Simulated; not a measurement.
Reactions of `FCOC(F)F`.

Program: an electronic-structure code. Geometries: PBE0-D4/def2-TZVP. ΔE: electronic, gas phase. CCSD(T)/CBS adds triple-zeta CCSD(T) − MP2 to the extrapolated MP2 energy (def2 sets, frozen cores). This one scheme is used for every species. DFT in def2-TZVPP. B3LYP here is the variant with VWN-RPA as its local correlation; programs differ in this. Each species was taken in one conformer, which may not be the lowest. Close contacts that the SMILES don't draw, and that count in the energies: Al···F 2.14 Å in `FC[BH][AlH2]`.

| reaction | LDA (SPW92) (eV) | B3LYP-D4 (eV) |
| --- | --- | --- |
| `FCOC(F)F` + CH₃OH → `COCF` + `OC(F)F` | -0.33 | -0.29 |
| `FCOC(F)F` + H₂ → `FCF` + `OCF` | -0.28 | -0.47 |
| `FCOC(F)F` + `[BH2][AlH2]` → `FC[BH][AlH2]` + `OC(F)F` | -0.96 | -0.81 |
| `FCOC(F)F` + `C=C(F)Cl` → `F/C(Cl)=C\C(F)F` + `OCF` | 0.02 | 0.00 |

Give the CCSD(T)/CBS values in the same order. (Best estimate.)

The calculation gave: -0.27, -0.47, -0.83, 0.00 eV.

Largest T1 diagnostic: 0.013, for `FC[BH][AlH2]`.

Wall-clock times of runs on species here: PBE0-D4/def2-TZVP vibrational analysis (11 runs), 0.15 s to 2.5 min each. They ran on 2 to 4 threads of various AMD EPYC, Arm Neoverse and Intel Xeon processors (where recorded). Some shared hosts; development build.
